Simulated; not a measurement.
W2+, 72 electrons, occupied as [Kr] 4d10 4f14 5s1.75 5p6 5d4 6p0.25 (fractional occupations, a model configuration). All-electron calculation, Dirac Kohn-Sham, PBEsol, spin-unpolarised, spherical densities, finite nucleus; open shells fill j = l - 1/2 first; Fermi nuclear charge, rms radius 5.3658 fm. Program: a radial shooting solver on a logarithmic mesh with Libxc functionals.

Normalised radial functions P(r) = r R(r) (large component), r in bohr:

r,4f5/2,4f7/2,6s1/2
0.002691,0.0000,0.0000,0.0470
0.003158,0.0000,0.0000,0.0516
0.003677,0.0000,0.0000,0.0559
0.00428,0.0000,0.0000,0.0600
0.004983,0.0000,0.0000,0.0638
0.005801,0.0000,0.0000,0.0668
0.006753,0.0000,0.0000,0.0689
0.007925,0.0000,0.0000,0.0695
0.009226,0.0001,0.0001,0.0682
0.01074,0.0001,0.0001,0.0643
0.0125,0.0002,0.0002,0.0574
0.01456,0.0004,0.0003,0.0470
0.01695,0.0006,0.0005,0.0326
0.01973,0.0011,0.0009,0.0143
0.02315,0.0019,0.0017,-0.0089
0.02695,0.0032,0.0028,-0.0337
0.03137,0.0054,0.0048,-0.0592
0.03652,0.0089,0.0081,-0.0828
0.04252,0.0146,0.0134,-0.1006
0.0495,0.0236,0.0219,-0.1086
0.05809,0.0386,0.0361,-0.1016
0.06762,0.0605,0.0569,-0.0774
0.07873,0.0929,0.0880,-0.0357
0.09165,0.1396,0.1331,0.0195
0.1067,0.2048,0.1962,0.0791
0.1242,0.2922,0.2813,0.1296
0.1458,0.4112,0.3975,0.1553
0.1697,0.5495,0.5334,0.1397
0.1975,0.7079,0.6898,0.0802
0.23,0.8764,0.8570,-0.0139
0.2677,1.0395,1.0200,-0.1186
0.3117,1.1783,1.1602,-0.1995
0.3658,1.2766,1.2616,-0.2227
0.4258,1.3091,1.2985,-0.1671
0.4957,1.2774,1.2718,-0.0433
0.5771,1.1867,1.1865,0.1161
0.6718,1.0504,1.0550,0.2629
0.7821,0.8861,0.8945,0.3493
0.9105,0.7119,0.7229,0.3424
1.068,0.5354,0.5475,0.2259
1.244,0.3864,0.3982,0.0316
1.448,0.2631,0.2736,-0.2034
1.686,0.1682,0.1767,-0.4303
1.962,0.1001,0.1066,-0.6044
2.285,0.0550,0.0594,-0.6957
2.681,0.0265,0.0291,-0.6919
3.121,0.0118,0.0132,-0.6064
3.634,0.0046,0.0053,-0.4713
4.23,0.0015,0.0018,-0.3236
4.924,0.0004,0.0005,-0.1943
5.733,0.0001,0.0001,-0.1002
6.728,0.0000,0.0000,-0.0413
7.832,0.0000,0.0000,-0.0145
9.118,0.0000,0.0000,-0.0041
10.61,0.0000,0.0000,-0.0009

4f5/2: eigenvalue -52.047 eV, 0 radial nodes, <r> = 0.602 bohr, 90 % of the charge inside 0.997 bohr. 4f7/2: eigenvalue -49.804 eV, 0 radial nodes, <r> = 0.612 bohr, 90 % of the charge inside 1.01 bohr. 6s1/2 (empty): eigenvalue -19.713 eV, 5 radial nodes at r = 0.0218, 0.0871, 0.225, 0.517, 1.27 bohr, <r> = 2.76 bohr, 90 % of the charge inside 3.98 bohr.

The run behind this took 0.24 s on one thread (processor not recorded).
